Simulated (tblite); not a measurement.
Compound: C11H9N.
Atom-mapped SMILES: `[CH2:1]=[C:2]1[CH:3]=[CH:4][C:5]([c:6]2[cH:7][cH:8][n:9][cH:10][cH:11]2)=[CH:12]1` (hydrogens: H13, H14 on C1; H15 on C3; H16 on C4; H17 on C7; H18 on C8; H19 on C10; H20 on C11; H21 on C12)

Computed with GFN2-xTB (tblite), gas phase: L-BFGS steps from a force-field or distance-geometry start until the largest atomic force falls under 0.01 eV/Å.

Step 16: E = -843.2402 eV
```
atom  x, y, z in Å  |  force x, y, z in eV/Å
C1      3.8696    0.1456   -0.0573   -0.008   0.006   0.001
C2      2.6124   -0.2877    0.0779    0.006   0.009  -0.005
C3      2.1520   -1.6394    0.3865   -0.002   0.009   0.002
C4      0.8112   -1.6276    0.4294   -0.010  -0.023   0.003
C5      0.3226   -0.2700    0.1507    0.011  -0.003   0.000
C6     -1.0697    0.1440    0.1073    0.031   0.002  -0.003
C7     -1.4067    1.4738   -0.1702    0.004   0.024  -0.006
C8     -2.7353    1.8472   -0.2071   -0.018  -0.011   0.004
N9     -3.7360    1.0082    0.0088   -0.027  -0.003   0.000
C10    -3.4290   -0.2505    0.2717   -0.004   0.007  -0.001
C11    -2.1332   -0.7340    0.3330    0.006  -0.006   0.004
C12     1.4089    0.5165   -0.0570    0.029   0.031  -0.010
H13     4.7201   -0.5057    0.0574   -0.031  -0.015   0.002
H14     4.0741    1.1783   -0.2886    0.040  -0.010   0.001
H15     2.8132   -2.4709    0.5448   -0.037  -0.008   0.003
H16     0.1776   -2.4702    0.6335   -0.028  -0.009   0.004
H17    -0.6383    2.2051   -0.3547    0.009   0.040  -0.008
H18    -3.0200    2.8701   -0.4202   -0.005  -0.014   0.004
H19    -4.2745   -0.9044    0.4421    0.004  -0.028   0.006
H20    -1.9647   -1.7756    0.5533    0.032  -0.015   0.002
H21     1.4367    1.5639   -0.2871   -0.002   0.017  -0.001
```

Step 17: E = -843.2406 eV
```
atom  x, y, z in Å  |  force x, y, z in eV/Å
C1      3.8711    0.1447   -0.0570   -0.027   0.003  -0.001
C2      2.6132   -0.2871    0.0774    0.016  -0.005   0.005
C3      2.1514   -1.6389    0.3868   -0.007   0.007  -0.004
C4      0.8104   -1.6269    0.4290    0.005  -0.021   0.009
C5      0.3240   -0.2682    0.1507   -0.013  -0.015  -0.005
C6     -1.0688    0.1446    0.1070    0.015  -0.018   0.006
C7     -1.4077    1.4732   -0.1702   -0.009   0.061  -0.012
C8     -2.7365    1.8466   -0.2067   -0.022  -0.022   0.000
N9     -3.7374    1.0074    0.0089   -0.015   0.005   0.003
C10    -3.4294   -0.2510    0.2721    0.016  -0.007  -0.004
C11    -2.1326   -0.7336    0.3329   -0.007  -0.002   0.004
C12     1.4105    0.5182   -0.0575    0.021   0.020  -0.007
H13     4.7207   -0.5078    0.0575   -0.029  -0.014   0.003
H14     4.0764    1.1773   -0.2883    0.043  -0.011   0.001
H15     2.8110   -2.4719    0.5452   -0.033   0.001   0.002
H16     0.1765   -2.4704    0.6335   -0.013   0.021  -0.004
H17    -0.6412    2.2062   -0.3548    0.021   0.043  -0.010
H18    -3.0209    2.8694   -0.4201   -0.006  -0.014   0.005
H19    -4.2747   -0.9059    0.4423    0.016  -0.021   0.005
H20    -1.9639   -1.7750    0.5532    0.033  -0.018   0.003
H21     1.4388    1.5658   -0.2877   -0.005   0.007   0.002
```

Step 18: E = -843.2410 eV
```
atom  x, y, z in Å  |  force x, y, z in eV/Å
C1      3.8725    0.1438   -0.0567   -0.027  -0.001  -0.003
C2      2.6141   -0.2866    0.0771    0.010  -0.016   0.012
C3      2.1506   -1.6381    0.3870    0.001  -0.001  -0.008
C4      0.8096   -1.6263    0.4287    0.006  -0.007   0.010
C5      0.3257   -0.2664    0.1505   -0.049  -0.024  -0.008
C6     -1.0678    0.1452    0.1066   -0.001  -0.001   0.006
C7     -1.4088    1.4735   -0.1703   -0.004   0.057  -0.009
C8     -2.7381    1.8454   -0.2061   -0.021  -0.009  -0.007
N9     -3.7393    1.0065    0.0090    0.006  -0.017   0.010
C10    -3.4296   -0.2518    0.2724    0.019  -0.004  -0.008
C11    -2.1318   -0.7330    0.3328   -0.009  -0.014   0.006
C12     1.4122    0.5200   -0.0579    0.010   0.017  -0.006
H13     4.7207   -0.5103    0.0578   -0.024  -0.015   0.005
H14     4.0796    1.1759   -0.2880    0.041  -0.010   0.001
H15     2.8080   -2.4729    0.5456   -0.023   0.006   0.001
H16     0.1751   -2.4702    0.6334    0.003   0.047  -0.010
H17    -0.6439    2.2082   -0.3552    0.022   0.038  -0.009
H18    -3.0221    2.8684   -0.4198   -0.010  -0.013   0.006
H19    -4.2744   -0.9078    0.4426    0.028  -0.016   0.004
H20    -1.9623   -1.7747    0.5531    0.028  -0.006   0.001
H21     1.4410    1.5680   -0.2883   -0.007  -0.010   0.006
```

**Question.** Estimate the geometry and energy of step 19. (The exact step hangs on the optimiser's Hessian estimate; all steps are aligned on step 18, rigid shifts and turns removed.)

**Answer.** E = -843.2415 eV, largest force 0.058 eV/Å
```
atom  x, y, z in Å  |  force x, y, z in eV/Å
C1      3.8737    0.1428   -0.0564   -0.019  -0.006  -0.004
C2      2.6149   -0.2863    0.0770   -0.002  -0.014   0.014
C3      2.1498   -1.6374    0.3871   -0.003  -0.006  -0.009
C4      0.8090   -1.6255    0.4285    0.008   0.019   0.005
C5      0.3268   -0.2647    0.1500   -0.046  -0.010  -0.012
C6     -1.0668    0.1462    0.1063   -0.025   0.009   0.006
C7     -1.4099    1.4744   -0.1705   -0.008   0.046  -0.006
C8     -2.7402    1.8442   -0.2058   -0.004  -0.005  -0.008
N9     -3.7414    1.0052    0.0094    0.029  -0.016   0.009
C10    -3.4296   -0.2526    0.2726    0.026  -0.025  -0.003
C11    -2.1311   -0.7326    0.3328    0.000  -0.005   0.002
C12     1.4141    0.5218   -0.0585   -0.022  -0.013   0.003
H13     4.7203   -0.5132    0.0581   -0.016  -0.018   0.006
H14     4.0838    1.1742   -0.2876    0.035  -0.008   0.001
H15     2.8044   -2.4738    0.5461   -0.003   0.002   0.001
H16     0.1737   -2.4692    0.6331    0.010   0.056  -0.012
H17    -0.6464    2.2110   -0.3557    0.013   0.025  -0.006
H18    -3.0235    2.8670   -0.4194   -0.020  -0.002   0.004
H19    -4.2736   -0.9100    0.4429    0.033  -0.012   0.003
H20    -1.9602   -1.7745    0.5530    0.022   0.004  -0.001
H21     1.4433    1.5700   -0.2888   -0.008  -0.020   0.007
```

The energy changes by -0.0004 eV. The first-order estimate −F·Δx gives -0.0006 eV and the mean of the old and new forces, exact on a quadratic surface, -0.0004 eV. The step makes an angle of 69° with the force vector and moves no atom by more than 0.005 Å.

The cost below is that of the whole relaxation. The run took 0.23 s of wall time on an Arm Neoverse V2 with one thread (shared host).
